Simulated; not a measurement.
Cost and result up the ladder for Cu(AsH3)Ph (C₆H₈AsCu) (16 atoms). The state is a singlet with charge 0. Geometry: r2SCAN-D4/def2-SVP.

```xyz
16

Cu    1.005   -0.115    1.411
As    2.396   -0.232    3.227
H     1.898    0.079    4.622
H     3.628    0.644    3.287
H     3.093   -1.528    3.579
C    -0.112   -0.003   -0.113
C    -1.136    0.965   -0.217
C    -1.959    1.061   -1.346
C    -1.783    0.181   -2.419
C    -0.780   -0.791   -2.348
C     0.037   -0.876   -1.214
H    -1.304    1.675    0.602
H    -2.741    1.826   -1.389
H    -2.424    0.251   -3.303
H    -0.632   -1.486   -3.182
H     0.813   -1.651   -1.197
```

Hardware A = 2 threads of AMD EPYC 7R13 on a shared host and a share (18 GiB) of an NVIDIA H100 80GB HBM3; B = 2 threads of AMD EPYC 7R13 on a shared host. Times are rough, and most runs start from the orbitals of an earlier one. No level here is sound enough to serve as a yardstick. Binding counts from free atoms at the same level (Cu doublet, As quartet, H doublet, C triplet; other spins of the atoms weren't run), without zero-point energy or a counterpoise term.

The 6-31G sets use Cartesian d functions. LC-ωPBE has ω = 0.4 bohr⁻¹. B3LYP takes the VWN-RPA correlation.

Run but left out: HF/STO-3G, HF/6-31G (restricted singlet, unstable in another Hartree–Fock run and untested here); MP2/def2-TZVP, CCSD(T)/def2-SVP (restricted singlet, unstable towards broken spin symmetry).

| level | functions | binding energy per atom (eV) | remarks |
| --- | --- | --- | --- |
| LDA (SPW92)/def2-TZVP [A] | 327 | 4.91 | restricted SCF unstable in HF |
| LC-ωPBE/def2-TZVP [A] | 327 | 4.21 | restricted SCF unstable in HF |
| PBE-D4/def2-SVP [B] | 187 | 4.45 | restricted SCF unstable in HF |
| PBE0-D4/def2-TZVP (with forces) [A] | 327 | 4.27 | restricted SCF unstable in HF |
| B3LYP-D4/6-31G [B] | 128 | 4.22 | restricted SCF unstable in HF |
| r2SCAN-D4/def2-TZVP [A] | 327 | 4.26 | restricted SCF unstable in HF |
| PBE0-D4/def2-SVP [B] | 187 | 4.34 | restricted SCF unstable in HF |
| PBE-D4/def2-TZVP [A] | 327 | 4.37 | restricted SCF unstable in HF |
| ωB97X-V/def2-TZVP [A] | 327 | 4.23 | restricted SCF unstable in HF |

Task: Estimate how long each takes.

Result: PBE-D4/def2-SVP [B] 4.4 s; B3LYP-D4/6-31G [B] 5 s; PBE0-D4/def2-SVP [B] 7.5 s; LDA (SPW92)/def2-TZVP [A] 8 s; PBE-D4/def2-TZVP [A] 8.5 s; LC-ωPBE/def2-TZVP [A] 8.5 s; r2SCAN-D4/def2-TZVP [A] 9.6 s; PBE0-D4/def2-TZVP (with forces) [A] 14 s; ωB97X-V/def2-TZVP [A] 17 s. On shared hardware such times vary by a factor of up to 3.
